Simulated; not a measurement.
The same ligand exchange along the group O, S, Se.

Calculated with an electronic-structure code (gas phase, PBE0-D4/def2-TZVP geometries, no zero-point term in ΔE). CCSD(T)/CBS is the MP2 limit (def2-TZVPP, def2-QZVPP) plus CCSD(T) − MP2 in def2-TZVPP, frozen cores. This one scheme is used for every species. For Br, Se outer-core shells are correlated without core-valence functions, which leaves a few kJ/mol of doubt a bond. Scalar relativity is left out up to krypton. Each species was taken in one conformer, which may not be the lowest.

(1) Order these by ΔE at CCSD(T)/CBS, lowest first. (Best estimate.)
A. `C[Se][AlH][F]` + HBr → `[F][AlH][Br]` + `C[SeH]`
B. `C[S][AlH][F]` + HBr → `[F][AlH][Br]` + CH₃SH
C. `C[O][AlH][F]` + HBr → `[F][AlH][Br]` + CH₃OH

Largest T1 diagnostic: 0.013, for `C[O][AlH][F]`.

## Answers

(1) B (-13.2 kcal/mol), A (-11.0 kcal/mol), C (-6.0 kcal/mol).

Wall-clock times of runs on species here: PBE0-D4/def2-TZVP vibrational analysis (8 runs), 3.5 s to 2.5 min each. They ran on 2 to 4 threads of AMD EPYC 7R13 or Intel Xeon 6975P-C (where recorded). Some shared hosts; development build.
